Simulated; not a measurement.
Task: Species: Hs11+. Configuration: [Rn] 5f11 (the NIST ground configuration). All-electron calculation, Dirac Kohn-Sham, PBE, spin-unpolarised, spherical densities, finite nucleus; open shells fill j = l - 1/2 first; Fermi nuclear charge, rms radius 5.97 fm (estimated from 0.836 A^(1/3) + 0.57 fm). Program: a radial shooting solver on a logarithmic mesh with Libxc functionals. Some entries of the table are withheld. Estimate them.

orbital  occ.  eigenvalue (Ry)  <1/r> (bohr^-1)  <r^2> (bohr^2)
1s1/2       2        -12763.99            169.8       0.0001601
2s1/2       2        -2558.756            44.90        0.002289
2p1/2       2        -2488.994            45.29             (1)
2p3/2       4        -1839.895            27.52             (2)
3s1/2       2        -688.3577            15.89             (3)
3p1/2       2        -654.6384            15.89         0.01319
3p3/2       4        -499.0252            11.16         0.01916
3d3/2       4        -446.1255            11.06         0.01408
3d5/2       6        -418.3236            10.30         0.01562
4s1/2       2        -202.0921            6.786         0.06778
4p1/2       2        -185.8183            6.700         0.06604
4p3/2       4        -142.1183            5.089         0.09046
4d3/2       4              (4)            4.920         0.08647
4d5/2       6              (5)            4.650         0.09356
4f5/2       6              (6)            4.431         0.08130
4f7/2       8              (7)            4.330         0.08444
5s1/2       2        -60.35326            3.128          0.2653
5p1/2       2        -53.23508            3.025          0.2770
5p3/2       4        -41.00519            2.405          0.3754
5d3/2       4        -30.56323            2.205          0.4279
5d5/2       6        -28.76516            2.096          0.4627
6s1/2       2        -20.22477            1.430           1.060
6p1/2       2        -17.62411            1.338             (8)
5f5/2       6        -16.52183            1.740          0.6386
5f7/2       5        -16.14876            1.701          0.6636
6p3/2       4        -14.74470            1.102             (9)

Result: 
(1) 2p1/2 <r^2> (bohr^2): 0.001497
(2) 2p3/2 <r^2> (bohr^2): 0.002647
(3) 3s1/2 <r^2> (bohr^2): 0.01503
(4) 4d3/2 eigenvalue (Ry): -116.6909
(5) 4d5/2 eigenvalue (Ry): -109.3598
(6) 4f5/2 eigenvalue (Ry): -75.93168
(7) 4f7/2 eigenvalue (Ry): -73.80703
(8) 6p1/2 <r^2> (bohr^2): 1.188
(9) 6p3/2 <r^2> (bohr^2): 1.596

Timing: the calculation behind this took 0.18 s (wall time) on one thread (processor not recorded).
